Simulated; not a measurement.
`[SiH3][SiH2]Cl` + `COCCCF` → `CO[SiH]([SiH3])Cl` + `CCCF`  (formal exchange of groups at the Si–H bond)

Gas-phase electronic energies from the program, PBE0-D4/def2-TZVP geometries. CBS: MP2 limit from def2 TZ/QZ plus the TZ coupled-cluster correction, frozen cores. DFT in def2-TZVPP. Each species was taken in one conformer, which may not be the lowest.

`[SiH3][SiH2]Cl`:

```xyz
8

Si   -0.424   -0.836   -0.758
Si    0.304    0.731    0.817
Cl    1.750    1.920   -0.053
H    -1.470   -1.703   -0.152
H     0.722   -1.677   -1.189
H    -0.993   -0.131   -1.936
H    -0.799    1.617    1.266
H     0.910    0.079    2.005
```

`COCCCF`:

```xyz
15

C    -0.712    1.606   -1.548
O     0.001    1.002   -0.505
C     0.016   -0.399   -0.605
C     0.808   -0.969    0.548
C     0.189   -0.637    1.883
F     0.918   -1.232    2.900
H    -0.272    1.367   -2.526
H    -0.671    2.684   -1.395
H    -1.764    1.287   -1.555
H    -1.016   -0.788   -0.594
H     0.467   -0.707   -1.561
H     0.862   -2.056    0.437
H     1.831   -0.583    0.515
H    -0.837   -1.015    1.946
H     0.181    0.440    2.061
```

`CO[SiH]([SiH3])Cl`:

Z-matrix (Å, degrees):
```
C
O 1 1.413
H 1 1.096 2 111.4
H 1 1.094 2 110.8 3 -121.3
H 1 1.091 2 108.0 3 119.4
Si 2 1.632 1 124.1 3 50.2
Cl 6 2.070 2 110.4 1 62.3
Si 6 2.334 2 107.6 1 -179.0
H 6 1.488 2 110.1 1 -52.8
H 8 1.485 6 109.5 2 -59.7
H 8 1.487 6 110.2 2 60.9
H 8 1.487 6 108.9 2 -179.4
```

`CCCF`:

Z-matrix (Å, degrees):
```
C
C 1 1.519
H 1 1.091 2 110.8
H 1 1.092 2 111.2 3 -120.1
H 1 1.094 2 111.1 3 119.8
C 2 1.507 1 113.2 3 -59.2
H 2 1.095 1 110.4 3 62.7
H 2 1.096 1 110.4 3 -179.7
F 6 1.387 2 110.4 1 62.4
H 6 1.096 2 111.3 1 -56.6
H 6 1.094 2 111.5 1 -178.4
```

```json
{"species": "`[SiH3][SiH2]Cl`", "CAM-B3LYP-D4 energy (Eh)": "-1042.28888"}
{"species": "`COCCCF`", "CAM-B3LYP-D4 energy (Eh)": "-332.89898"}
{"species": "`CO[SiH]([SiH3])Cl`", "CAM-B3LYP-D4 energy (Eh)": "-1156.87609"}
{"species": "`CCCF`", "CAM-B3LYP-D4 energy (Eh)": "-218.37702"}
```

(1) Work out ΔE.

Largest T1 diagnostic among the species: 0.012.

Answers

(1) ΔE = (-1156.87609) + (-218.37702) − (-1042.28888) − (-332.89898) = -0.06525 Eh = -40.9 kcal/mol. CCSD(T)/CBS gives -41.3 kcal/mol.

The D4 term adds −0.9 kcal/mol with B3LYP and −0.5 kcal/mol with PBE0; it sums over pairs of atoms, weighted by their polarisabilities, and B3LYP, whose exchange is more repulsive, gets the larger term. Leaving LDA and LC-ωPBE aside and taking each functional with its dispersion term where it has one, the values, not all of them listed here, spread over 3.2 kcal/mol, from BHLYP-D4 to revPBE-D4. From BLYP to BHLYP (50 % exact exchange), in def2-TZVPP and without D4, ΔE moves by −1.4 kcal/mol.

B3LYP here is the variant with VWN-RPA as its local correlation; programs differ in this.

Wall times of runs on species here (8 to 15 atoms): revPBE-D4/def2-TZVPP single point (4 runs), 1.4 to 2.4 s each; PBE-D4/def2-TZVPP single point (4 runs), 1.7 to 2.8 s each; BHLYP-D4/def2-TZVPP single point (4 runs), 1.5 to 4.1 s each; CAM-B3LYP-D4/def2-TZVPP single point (4 runs), 1.7 to 4.5 s each; PBE0-D4/def2-TZVP relaxation (4 runs), 10 to 51 s each; CCSD(T)/def2-TZVPP single point (4 runs), 23 s to 5 min each. They ran on 2 to 8 threads of Arm Neoverse V2 or Intel Xeon Platinum 8175M (where recorded). Some hosts were shared with other jobs. The program was a development build.
